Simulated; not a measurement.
The same ligand exchange along the group B, Al, Ga, In.

Computed with an electronic-structure code on PBE0-D4/def2-TZVP structures; ΔE is electronic, products minus reactants. CCSD(T)/CBS adds triple-zeta CCSD(T) − MP2 to the extrapolated MP2 energy (def2 sets, frozen cores). This one scheme is used for every species. DFT in def2-TZVPP. def2 core potentials past Kr. For Ga, In outer-core shells are correlated without core-valence functions, which leaves a few kJ/mol of doubt a bond. Scalar relativity is left out up to krypton. Each species was taken in one conformer, which may not be the lowest.

| reaction | B97M-V (eV) | ωB97M-V (eV) |
| --- | --- | --- |
| `FB(Cl)Cl` + `N=C=O` → `O=C=NB(Cl)Cl` + H–F | 0.45 | 0.42 |
| `[F][Al]([Cl])[Cl]` + `N=C=O` → `O=C=[N][Al]([Cl])[Cl]` + H–F | 0.44 | 0.40 |
| `[F][Ga]([Cl])[Cl]` + `N=C=O` → `O=C=[N][Ga]([Cl])[Cl]` + H–F | 0.14 | 0.07 |
| `[F][In]([Cl])[Cl]` + `N=C=O` → `O=C=[N][In]([Cl])[Cl]` + H–F | 0.08 | -0.02 |

Task: Give the CCSD(T)/CBS values in the same order. (Best estimate.)

Result: Computed: 0.34, 0.37, -0.06, -0.14 eV.

Largest T1 diagnostic: 0.018, for `N=C=O`.

Wall-clock times of runs on species here: PBE0-D4/def2-TZVP vibrational analysis (10 runs), 1.2 s to 1.9 min each. They ran on 2 to 4 threads of various AMD EPYC, Arm Neoverse and Intel Xeon processors (where recorded). Some shared hosts; development build.
